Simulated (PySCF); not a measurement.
## Dipole moment and polarisability of InMe2(acac)

Compound: InMe2(acac), C₇H₁₃InO₂.
Cartesian coordinates in Å at the PBE0-D3(BJ)/def2-SVP level; atoms count from 1:
```xyz
23
C7H13InO2 angstrom
In     1.365   -0.109    1.158
C      0.719    0.170    3.188
H      0.158    1.114    3.256
H      1.563    0.205    3.890
H      0.051   -0.657    3.471
C      3.169   -0.454    0.045
H      2.904   -0.780   -0.971
H      3.796   -1.224    0.515
H      3.750    0.478   -0.024
O      0.328    1.433    0.007
C     -0.646    1.295   -0.791
C     -1.108    2.563   -1.455
C     -1.310    0.092   -1.095
C     -1.025   -1.179   -0.561
C     -1.856   -2.352   -1.005
O     -0.118   -1.453    0.279
H     -1.950    2.409   -2.141
H     -1.397    3.287   -0.677
H     -0.263    3.008   -2.003
H     -2.130    0.151   -1.809
H     -2.654   -2.075   -1.703
H     -2.292   -2.836   -0.118
H     -1.196   -3.095   -1.480
```

Level: PBE0/def2-SVPD (PySCF), static field, nuclei fixed, core orbitals frozen in the response. The polarisability tensor in these axes (au):

```
x   127.78   2.72   8.32
y     2.72 137.89  -2.67
z     8.32  -2.67 125.91
```

Task: Give the principal values, the mean and the anisotropy Δα = √{½[(α1 − α2)² + (α2 − α3)² + (α1 − α3)²]}.

Result: Principal values 117.75, 135.19 and 138.63 au; mean 130.53 au = 19.34 Å³ = 21.52 × 10⁻⁴⁰ C²·m²/J; Δα = 19.39 au (15 % of the mean).

Task: What is the dipole moment, and where does it point?

Result: (-1.14, 0.07, -1.01) D, 1.53 D in size, pointing from the negative to the positive side. Measured along this direction, the outermost atoms are H4 at the negative end and H21 and H17 at the positive end.

Task: Directions of the eigenvectors, and the extent of the frame along each?

Result: Largest value along (0.18, 0.98, -0.09), where the nuclei span 6.26 Å; middle along (0.73, -0.07, 0.68), 6.81 Å; least along (-0.66, 0.19, 0.73), 5.24 Å. The strongest response doesn't lie along the longest of the three spans.

Task: Find the Langevin capture rate constant for H3O+ (19.018 u) meeting this molecule (243.995 u), k = 2.342 × 10⁻⁹ cm³/s × √(α in Å³ / reduced mass in u).

Result: The reduced mass is 17.64 u, so k = 2.45 × 10⁻⁹ cm³/s. The formula leaves out the permanent dipole, which adds to the capture rate.

Task: In a dilute gas of rigid molecules at 350 K, how does the orientational term μ²/3kT compare with the electronic polarisability?

Result: In Gaussian units μ²/3kT = 16.05 Å³ against 19.34 Å³, a ratio of 0.83; the Debye molar polarisation (4π/3)N_A(α + μ²/3kT) is 89.3 cm³/mol, leaving out the vibrational part.

Task: What would n − 1 = 2πNα be for an ideal gas of these molecules at 273.15 K and 1 atm, electronic part alone?

Result: N = p/kT = 2.6868 × 10¹⁹ cm⁻³, so n − 1 = 2π × N × 19.34 × 10⁻²⁴ cm³ = 3265 × 10⁻⁶ at long wavelengths.

Geometry: PBE0-D3(BJ)/def2-SVP, one conformer, isolated molecule. Atoms past krypton carry effective core potentials; spin–orbit coupling is left out.

The TDDFT PBE0/def2-SVPD run behind this (23 atoms in its input) took 2.8 min of wall time on one thread of Arm Neoverse V1, with a peak memory of 1.5 GiB. The host was shared with other jobs, which can slow a run.
